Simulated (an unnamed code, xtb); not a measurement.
PBE against PBE0 for Ge3H7 (SMILES [GeH3][GeH][GeH3]), multiplicity 2. Each level is taken at its own relaxed geometries (xtb for GFN2-xTB; the unnamed code for the rest; where no basis is named, def2-TZVP; DFT functionals carry a dispersion term only where D3 is named).

The structure compared is the lowest at PBE0 among those that both levels reach and that pass the checks made (modes over 15 cm⁻¹, clear bonding, no singlet with degenerate open orbitals and, where defined, T1 under 0.022 for singlets or 0.03 for open shells and <S²> within 0.1 of the pure value). Its geometry at PBE0:

```xyz
10

Ge     2.0490     0.2608     0.1515
Ge    -0.0279     0.0844    -1.0865
Ge    -2.0574    -0.0418     0.2332
H      2.3533    -1.0267     0.9419
H      1.9486     1.4321     1.1418
H      3.2119     0.5255    -0.8185
H      0.0355    -1.0582    -2.1279
H     -2.1373    -1.3569     1.0329
H     -3.2844     0.0449    -0.6893
H     -2.0916     1.1357     1.2210
```
Charge 0, spin multiplicity 2.

```tsv
quantity	GFN2-xTB	PBE	PBE0	PBE − PBE0
mean Ge–Ge bond (Å)	2.455	2.443	2.424	+0.018
mean Ge–H bond (Å)	1.522	1.551	1.540	+0.011
highest mode (cm⁻¹)	1956	2091	2158	-67
harmonic zero-point energy (kcal/mol)	29.61	32.39	33.68	-1.28
```

The ab initio and DFT runs are unrestricted. Only some starts were tried; other isomers or loose complexes may lie lower. Modes are matched by rank, not by symmetry. 

PBE0 is itself an approximate functional, so these are differences between two approximations. Differences are taken before rounding.
Like structures have the same bonds, angles within 12° and torsions within 30°; open shells and d-metal species must also agree within 0.045 Å and 12 % in the top mode, and such a diatomic may not be both longer by over 0.015 Å and stiffer by over 3 % at one level, to screen out the grossest mismatches of electronic state.
GFN2-xTB: This xTB method has no spin polarisation; the multiplicity only sets the occupations.
Bonds are judged by distance (1.2 times the sum of covalent radii, 1.32 for bridging hydrogen, 1.5 where pieces are held stiffly; atoms across a flat four-ring of two O, N, S or halogen bridges, and doubly bridged s-block atoms, are not joined).
